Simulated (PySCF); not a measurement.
Compound: chlorodimethylsilane, C2H7ClSi.
InChI=1S/C2H7ClSi/c1-4(2)3/h4H,1-2H3

The closed-shell ground state was solved at several levels (PySCF, density fitting, gas phase, non-relativistic). Isolated species at its PBE0-D3(BJ)/def2-TZVP geometry, gas phase.

| level | basis functions | HOMO (eV) | LUMO (eV) | gap (eV) | dipole (D) |
| --- | --- | --- | --- | --- | --- |
| wB97X-D/pcSseg-2 | 256 | -10.44 | 2.15 | 12.59 | 2.25 |
| PBE0/pcSseg-2 | 256 | -8.56 | 0.49 | 9.05 | 2.23 |
| KT3/pcSseg-2 | 256 | -7.35 | -0.38 | 6.97 | 2.12 |

(1) What might B97-2/pcSseg-2 (256 basis functions) give for the same quantities?

(2) Over all these levels, which gives the widest orbital gap and which the narrowest?

(3) In the pcSseg-2 basis, how does the gap go with the fixed share of exact exchange?

(4) How far do the dipole and the HOMO energy spread over the levels?

Results:

(1) HOMO -8.31 eV, LUMO 0.52 eV, gap 8.83 eV, dipole 2.23 D.

(2) wB97X-D/pcSseg-2 (range-separated hybrid) has the widest, 12.59 eV, and KT3/pcSseg-2 (GGA) the narrowest, 6.97 eV. From the narrowest to the widest the HOMO moves by -3.09 eV and the LUMO by +2.53 eV.

(3) KT3 (0 %) 6.97 eV; B97-2 (21 %) 8.83 eV; PBE0 (25 %) 9.05 eV. Each rise in the share widens the gap here.

(4) The dipole runs from 2.12 to 2.25 D (mean 2.21 D) and the HOMO from -10.44 to -7.35 eV.

Wall-clock times with 11 atoms in the input: B97-2/pcSseg-2 NMR shielding, 18 s; PBE0/pcSseg-2 NMR shielding, 20 s; wB97X-D/pcSseg-2 NMR shielding, 25 s; KT3/pcSseg-2 NMR shielding, 26 s. They ran on one thread of Arm Neoverse V2. Each time covers all that its run computed. The hosts were shared with other jobs.
